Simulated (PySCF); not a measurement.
Dipole polarisabilities along group 14, charge +1

Calculated with PySCF 2.14 for the ground configurations, without spin-orbit coupling: coupled response for Hartree-Fock and DFT, finite fields for MP2 and CCSD(T), with C 1s2; Si [Ne]; Ge [Ar] 3d10; Sn 4s2 4p6 4d10; Pb 5s2 5p6 5d10 frozen. Mean α in bohr³, C₆ of like pairs in atomic units.

| species | α UHF | α PBE | α PBE0 | α MP2 | α CCSD(T) | C₆ UHF | C₆ PBE | C₆ PBE0 |
| --- | --- | --- | --- | --- | --- | --- | --- | --- |
| C+ [He] 2s2 2p1 (aug-cc-pVDZ, non-relativistic) | 6.342 | 6.099 | 6.100 | 5.845 | 5.662 | 15.18 | 14.69 | 14.68 |
| Si+ [Ne] 3s2 3p1 (aug-cc-pV(D+d)Z, non-relativistic) | 19.70 | 19.16 | 19.21 | 18.99 | 18.40 | 106.8 | 101.6 | 102.2 |
| Ge+ [Ar] 3d10 4s2 4p1 (aug-cc-pVDZ-DK, spin-free X2C) | 19.94 | 18.81 | 18.90 | 19.50 | 19.11 | 114.8 | 103.6 | 105.0 |
| Sn+ [Kr] 4d10 5s2 5p1 (aug-cc-pVDZ-PP with ECP28MDF, ECP) | 29.04 | 27.01 | 27.16 | 28.44 | 27.91 | 214.5 | 188.9 | 192.1 |
| Pb+ [Xe] 4f14 5d10 6s2 6p1 (aug-cc-pVDZ-PP with ECP60MDF, ECP) | 28.83 | 27.68 | 27.46 | 28.61 | 28.33 | 224.7 | 204.5 | 204.9 |

The values depend on the diffuse functions of the basis.
